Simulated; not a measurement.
Values are calculated unless marked as measured or tabulated.
Correlation energies from several functionals, in hartree. Species: Lu3+ [Xe] 4f14; Lu+ [Xe] 4f14 6s2. Level of theory: non-relativistic Kohn-Sham, exchange-only LDA, spin-polarised, spherical densities, point nucleus (a radial shooting solver on a logarithmic mesh with Libxc functionals). Every spin shell is full or empty, so the densities are truly spherical. Functionals are evaluated on that one density, not self-consistently.

functional     Lu3+      Lu+
PW92        -7.1099  -7.1811
VWN5        -7.1398  -7.2110
Chachiyo    -7.0301  -7.0996
PBE         -4.1263  -4.1628
PBEsol      -4.6296  -4.6761
LYP         -3.7127  -3.7659
P86         -4.6423  -4.6938
PW91        -4.4368  -4.4754
AM05        -6.6838  -6.7458
TPSS        -4.1258  -4.1634
revTPSS     -4.1607  -4.2027
r2SCAN      -4.1948  -4.2521
Tao-Mo      -4.0300  -4.0645

Time and hardware: of two timed runs behind this, the shorter needed 0.38 s of wall time and the longer 0.41 s, on one thread (processor not recorded).
